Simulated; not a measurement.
Problem. The radon ion Rn58+, configuration [Ar] 3d10. Calculated with a radial shooting solver on a logarithmic mesh with Libxc functionals: Dirac Kohn-Sham, PBE, spin-unpolarised, spherical densities, point nucleus. Some entries of the table are withheld. Estimate them.

orbital  occ.  eigenvalue (hartree)  r(max) (bohr)
1s1/2       2             -3747.571            (1)
2s1/2       2             -784.3962        0.05354
2p1/2       2             -760.0466        0.03882
2p3/2       4             -658.2921        0.04698
3s1/2       2             -280.4857         0.1493
3p1/2       2             -269.8347         0.1386
3p3/2       4             -245.6561         0.1542
3d3/2       4             -229.0861            (2)
3d5/2       6             -223.9219            (3)
4s1/2       0             -140.6997         0.3115
4p1/2       0             -136.0791            (4)
4p3/2       0             -127.4868            (5)

Solution. 
(1) 1s1/2 r(max) (bohr): 0.009112
(2) 3d3/2 r(max) (bohr): 0.1188
(3) 3d5/2 r(max) (bohr): 0.1230
(4) 4p1/2 r(max) (bohr): 0.3052
(5) 4p3/2 r(max) (bohr): 0.3288

The run behind this needed 0.12 s of wall time on one thread (processor not recorded).
